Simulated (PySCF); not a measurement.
A survey of ¹⁹F NMR shifts

- structure optimised with GFN2-xTB
- NMR shieldings at PBE0/pcSseg-1/GIAO
- run in PySCF
- relativity neglected, equivalent nuclei averaged, in vacuum, a single conformation

Shieldings were converted by a linear fit to measured shifts: ¹⁹F: δ = 146.13 − 0.903σ +14.6 on sp3 carbon (rms 6.0 ppm, 223 shifts, 7.0 ppm with the 5 outliers that the fit left out vs CFCl3, solution or neat liquid). Occasional misses reach two or three times the rms, and more in compound classes unlike the fitted ones.

Problem. Give the ¹⁹F shifts of `C/C(F)=C/C(=O)F`, `C=C(F)/C(F)=C\OC`, `CCC(F)(F)F`, `C[C@@H]1C[C@@]1(F)C(=O)F`.

Solution. 
```json
{"compound": "[CH3:1]/[C:2]([F:3])=[CH:4]/[C:5](=[O:6])[F:7]", "environment": "F7: fluorine bonded to C", "δ (ppm)": "38.9"}
{"compound": "[CH3:1]/[C:2]([F:3])=[CH:4]/[C:5](=[O:6])[F:7]", "environment": "F3: vinylic fluorine", "δ (ppm)": "-55.2"}
{"compound": "[CH2:1]=[C:2]([F:3])/[C:4]([F:5])=[CH:6]\\[O:7][CH3:8]", "environment": "F3: vinylic fluorine", "δ (ppm)": "-120.8"}
{"compound": "[CH2:1]=[C:2]([F:3])/[C:4]([F:5])=[CH:6]\\[O:7][CH3:8]", "environment": "F5: vinylic fluorine", "δ (ppm)": "-177.3"}
{"compound": "CCC(F)(F)F", "environment": "fluorine of a CF3 group (×3)", "δ (ppm)": "-73.3"}
{"compound": "[CH3:1][C@@H:2]1[CH2:3][C@@:4]1([F:5])[C:6](=[O:7])[F:8]", "environment": "F8: fluorine bonded to C", "δ (ppm)": "6.4"}
{"compound": "[CH3:1][C@@H:2]1[CH2:3][C@@:4]1([F:5])[C:6](=[O:7])[F:8]", "environment": "F5: fluorine on an sp3 carbon", "δ (ppm)": "-209.3"}
```

Problem. Match the shifts -70.3, -87.1, -114.4, -257.4 ppm to `C[C@H](C#N)C[SiH2][SiH2]CF`, `Cn1ccc(CC(F)(F)F)c1`, `FC(F)COC1=CC1`, `C=C(F)[SiH]1[SiH2]O[SiH2]1`.

Solution. -70.3: Cn1ccc(CC(F)(F)F)c1 (fluorine of a CF3 group); -87.1: C=C(F)[SiH]1[SiH2]O[SiH2]1 (vinylic fluorine); -114.4: FC(F)COC1=CC1 (fluorine of a CF2 group); -257.4: C[C@H](C#N)C[SiH2][SiH2]CF (fluorine on an sp3 carbon).

Cost: 8 timed runs behind this (PBE0/pcSseg-1 NMR shielding; inputs of 11 to 21 atoms) took 9.6 to 71 s of wall time each (median 38 s), on one thread of various Arm Neoverse and Intel Xeon processors (where recorded). Some hosts were shared with other jobs, which can slow a run.
